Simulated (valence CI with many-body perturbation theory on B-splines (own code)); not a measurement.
The numbers below are computed, except where a source is named.
**Sensitivity of CI+MBPT for Md38+**

Level of theory: relativistic CI+MBPT: three valence electrons over a frozen Dirac-Fock core [Kr] 4d10 4f14, radial functions for each j: 6 s, 6 p, 5 d, 3 f, 1 g, with the one-electron correlation potential Σ1, the two-electron term Σ2, the three-electron term Σ3, Breit, model QED; selected CI, second order for the rest, scaled by the run's own slope (own B-spline code, finite nucleus).

No measured spectrum was set against this ion. As an estimate, large intervals hold to a few tenths of a per cent, small ones and those within an open d or f shell to about a per cent. The list stops below the first excitations out of the core.

The reference run has the lowest level (5s^2 5p1/2) J=1/2 and an ionisation energy of 1498.58 eV. Its largest variational space holds 1857 state functions.

Levels are named by their leading jj configuration (3d3/2^4 stands for four electrons in 3d with j = 3/2), which in mixed levels can hold well under half, so a name can repeat and another be missing. Letters in brackets count levels of one name in rising energy.

Changed runs:
A. lowest core n in screening and Σ2 2 → 3
B. shift of the energy in Σ1 (hartree) 0 → -14.008
C. scale of Σ1 1 → 0
D. scale of Σ1 1 → 2 (bad on purpose)

Excitation energies of the reference run in cm⁻¹, and shifts in cm⁻¹:

| Level | Reference | A | B | C | D |
| --- | --- | --- | --- | --- | --- |
| (5s 5p1/2^2) J=1/2 | 702426 | +0.1 | +35 | +183 | -197 |
| (5s^2 5p3/2) J=3/2 | 1090760 | +7.3 | -1601 | -6726 | +6745 |
| (5s 5p1/2 5p3/2) J=3/2 [a] | 1711330 | +0.2 | -1550 | -6469 | +6475 |
| (5s 5p1/2 5p3/2) J=5/2 | 1763090 | +4.6 | -1575 | -6525 | +6531 |
| (5s 5p1/2 5p3/2) J=3/2 [b] | 1828040 | +12 | -1605 | -6582 | +6588 |
| (5s 5p1/2 5p3/2) J=1/2 | 1833890 | +18 | -1562 | -6523 | +6529 |
| Ionisation energy (eV) | 1498.58 | +0.0029 | -0.68 | -3.29 | +3.30 |

Timing: 5 timed runs behind this took 55 to 69 s of wall time each (median 69 s), on one thread of Arm Neoverse V1. The hosts were shared with other jobs.
